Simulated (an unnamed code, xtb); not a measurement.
One start relaxed at several levels (xtb for GFN2-xTB, else the unnamed code in def2-TZVPD; the unnamed code runs restricted): [GeO2Cl]−, start shape: T-shaped, trans Cl/O.

```xyz
4

Ge    -0.0199    -0.3938     0.1868
Cl     0.6600     1.0475     1.7038
O     -0.5326    -1.4806    -0.9571
O     -0.1075     0.8268    -0.9335
```
Charge -1, spin multiplicity 1.

Bonds are judged by distance (1.2 times the sum of covalent radii, 1.32 for bridging hydrogen, 1.5 where pieces are held stiffly; atoms across a flat four-ring of two O, N, S or halogen bridges, and doubly bridged s-block atoms, are not joined).

| level | first stationary point | lowering from it (kcal/mol) | final structure | point group | Cl–Ge bonds (Å) | Ge–O bonds (Å) | lowest mode (cm⁻¹) | rough cost (core-s, shared machine) |
|---|---|---|---|---|---|---|---|---|
| GFN2-xTB | minimum | 0.0 | same bonds, planar with angles of 112°, 112° and 137° | C2v | 2.214 | 1.602 | 190 | - |
| PBE | minimum | 0.0 | same bonds, planar with angles of 110°, 110° and 140° | C2v | 2.289 | 1.678 | 184 | 200 |
| PBE0 | minimum | 0.0 | same bonds, planar with angles of 110°, 110° and 140° | C2v | ? | ? | ? | 300 |

Question: Estimate the withheld PBE0 entries.

Answer: 
- PBE0, Cl–Ge bonds (Å): 2.247
- PBE0, Ge–O bonds (Å): 1.654
- PBE0, lowest mode (cm⁻¹): 198
